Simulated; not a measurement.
Program: an electronic-structure code. Geometries: PBE0-D4/def2-TZVP. ΔE: electronic, gas phase. CCSD(T)/CBS adds triple-zeta CCSD(T) − MP2 to the extrapolated MP2 energy (def2 sets, frozen cores). This one scheme is used for every species. Functionals use def2-TZVPP. B3LYP here is the variant with VWN-RPA as its local correlation; programs differ in this. Each species was taken in one conformer, which may not be the lowest.

Reaction (formal exchange of groups at the Si–C bond): `C=C[SiH](O)O[SiH2]O` + `COCN` → `CO[SiH](O)O[SiH2]O` + `C=CCN`

```csv
level,ΔE (kJ/mol),difference from CCSD(T)/CBS
PBE0-D4,-116.8,10.9
B3LYP-D4,-120.4,7.3
ωB97X-V,-119.6,8.1
r2SCAN,-121.0,6.7
CCSD/def2-TZVPP,-127.4,0.3
CCSD(T)/def2-TZVPP,-124.5,3.2
SCS-MP2/def2-QZVPP,-131.2,-3.5
HF/CBS(def2),-137.2,-9.5
MP2/CBS(def2),-132.0,-4.3
CCSD/CBS(def2),-130.5,-2.8
CCSD(T)/CBS,-127.7,0
```

Largest T1 diagnostic among the species: 0.012.

From PBE to PBE0 (25 % exact exchange), in def2-TZVPP and without D4, ΔE moves by −6.9 kJ/mol. In def2-TZVPP, CCSD(T) changes the Hartree–Fock value by +10.1 kJ/mol (the triples alone add +2.9 kJ/mol) and MP2 changes it by +5.8 kJ/mol.

CCSD(T)/CBS has its own doubt, a few kJ/mol and more with outer-core shells, so smaller differences from it don't rank the levels.

Wall-clock times of runs on species here (11 to 15 atoms): PBE0-D4/def2-TZVPP single point (4 runs), 1.9 to 6.5 s each on 2 threads, plus one NVIDIA H100 GPU for 2 of the runs; PBE0-D4/def2-TZVP vibrational analysis, 86 s on 2 threads. The processor was AMD EPYC 7R13 (where recorded). Some hosts and some GPUs were shared, and the program was a development build.
